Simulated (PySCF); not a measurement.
Si(All)(F)(H)2 (C₃H₇FSi), SMILES F[SiH2]CC=C.

Geometry: B3LYP-D3(BJ)/def2-SVP. Other conformers were not sampled.

Two levels are set side by side: TDA-PBE/def2-SVPD (PySCF) and TDA-PBE0/def2-SVPD (PySCF). Vertical, same geometry. The lowest singlet is HOMO→LUMO+1 64 %, HOMO→LUMO 35 % with PBE and HOMO→LUMO 56 %, HOMO→LUMO+1 36 % with the other functional; states are paired by order. Differences are taken from unrounded values.

```json
[
 {"quantity": "lowest singlet excitation (eV)", "TDA-PBE0": "6.52", "TDA-PBE": "5.87", "TDA-PBE minus TDA-PBE0": "-0.65"},
 {"quantity": "lowest triplet excitation (TDA) (eV)", "TDA-PBE0": "4.13", "TDA-PBE": "4.21", "TDA-PBE minus TDA-PBE0": "0.08"},
 {"quantity": "first bright state (f over 0.05) (eV)", "TDA-PBE0": "6.52", "TDA-PBE": "5.87", "TDA-PBE minus TDA-PBE0": "-0.65"},
 {"quantity": "its oscillator strength", "TDA-PBE0": "0.11", "TDA-PBE": "0.06", "TDA-PBE minus TDA-PBE0": "-0.05"}
]
```

A lower first singlet is the usual sign of a functional without exact exchange. Differences between two approximate levels are no errors against the true value.

Rough cost on one machine, each run with all the roots and properties that it gave: TDA-PBE0 against TDA-PBE about 3 times.
